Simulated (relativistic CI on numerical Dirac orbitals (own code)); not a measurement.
# Calculated levels, Th²⁺

Method of calculation: Dirac-Coulomb-Breit CI, KLI orbitals optimised for each configuration, QED by a radiative potential, valence Slater integrals scaled by 0.85, P86 correlation estimate, and configurations built on the next ion tied to the tabulated ionisation energy (semi-empirical) (own radial code, finite nucleus).

CI space (outside the closed core [Rn]): 5f6d, 5f7s, 5f7p, 5f7d, 5f8s, 5f6f, 5f7f, 6d², 7s², 5f², 6d7p, 7s7p, 6d7d, 6d5g, 5f6g, 6d8p, 6d8s, 5f8p, 7s8s, 7p², 6d6f, 6d8d, 6d7f, 5f8d. Levels of other configurations are missing.

| No. | Configuration | Term | J | E (cm⁻¹) | % | Landé g |
| --- | --- | --- | --- | --- | --- | --- |
| 41 | 5f² | ¹G | 4 | 33535.0 | 44 | 1.116 |
| 42 | 5f² | ¹I | 6 | 36650.8 | 94 | 1.003 |
| 43 | 5f² | ¹D | 2 | 37936.6 | 68 | 1.068 |
| 44 | 6d7p‡ | ³F° | 2 | 39005.1 | 62 | 0.795 |
| 45 | 5f7p | ³G | 3 | 39424.0 | 64 | 0.847 |
| 46 | 5f² | ³P | 0 | 40157.2 | 83 |  |
| 47 | 5f7p | ³F | 2 | 40254.9 | 65 | 0.807 |
| 48 | 6d7p‡ | ³D° | 1 | 40464.5 | 32 | 1.022 |
| 49 | 5f² | ³P | 1 | 40979.2 | 84 | 1.501 |
| 50 | 7s7p‡ | ³P° | 0 | 41711.5 | 92 |  |
| 51 | 5f² | ³P | 2 | 42651.1 | 70 | 1.415 |
| 52 | 5f7p | ³F | 3 | 43544.5 | 46 | 1.150 |
| 53 | 5f7p | ³G | 4 | 44138.0 | 48 | 1.113 |
| 54 | 6d7p‡ | ³D° | 2 | 44645.2 | 38 | 1.176 |
| 55 | 6d7p‡ | ³D° | 1 | 45308.6 | 51 | 0.974 |
| 56 | 6d7p‡ | ³F° | 3 | 45333.8 | 74 | 1.129 |
| 57 | 5f7p | ³F | 3 | 46777.5 | 34 | 0.957 |
| 58 | 6d7p‡ | ³D° | 2 | 47746.9 | 48 | 1.000 |
| 59 | 5f7p | ³D | 2 | 48164.3 | 50 | 0.977 |
| 60 | 5f7p | ³G | 4 | 48301.4 | 50 | 1.085 |
| 61 | 5f7p | ³D | 1 | 49160.0 | 100 | 0.498 |
| 62 | 6d7p‡ | ³D° | 3 | 50232.6 | 66 | 1.245 |
| 63 | 7s7p‡ | ³P° | 1 | 51409.3 | 29 | 1.166 |
| 64 | 5f7p | ³D | 3 | 51522.6 | 61 | 1.211 |
| 65 | 5f7p | ¹G | 4 | 51529.1 | 57 | 1.101 |
| 66 | 5f7p | ³G | 5 | 51560.7 | 99 | 1.200 |
| 67 | 7s7p‡ | ³P° | 2 | 52075.5 | 46 | 1.403 |
| 68 | 6d7p‡ | ³F° | 4 | 52383.5 | 98 | 1.250 |
| 69 | 6d7p‡ | ³P° | 0 | 52480.5 | 89 |  |
| 70 | 5f7p | ¹D | 2 | 53511.4 | 62 | 1.050 |

Energies count from the lowest computed level; ° marks odd parity. ‡ marks configurations that were not tied to measured data.

The mean weight of the leading LS term, summed over parents, in these 30 levels is 63 %, and that of the leading jj configuration (from the same eigenvectors) 81 %, so jj coupling describes them better and the LS labels are nominal.

Configurations that consist of the next ion and one excited electron were tied to the tabulated ionisation energy; Rydberg ones are usually within 1,000 to 3,000 cm⁻¹ and the lowest ones within about 6,000 (9,000 in d shells), while levels on excited terms of the next ion carry the error of that term, and the other configurations can be misplaced by 10,000 cm⁻¹ or more. Rates follow the energies as ν³ (E1, M1) or ν⁵ (E2), so rates, branching and lifetimes can be off by large factors. The fine structure of a lone outer electron comes out too small, for d and f at times inverted, and misplaced configurations move strength between like terms. 51 of the 69 excited levels that our extract of the measured tables holds in this range could be paired (the sources list more); they are missed by 3032 cm⁻¹ on average and 8018 at most, and levels without a partner can miss by more. Some levels of the ground configuration have no partner and can miss by 10 % or more. The computed lowest level isn't the tabulated ground level, which NIST ASD gives as 5f 6d 3H°4.

LS names give the leading component of a level, which can be under half, so a name can repeat, a term be missing and a line seem to break the LS rules.

The run behind this needed 6.9 s of wall time on one thread (processor not recorded).
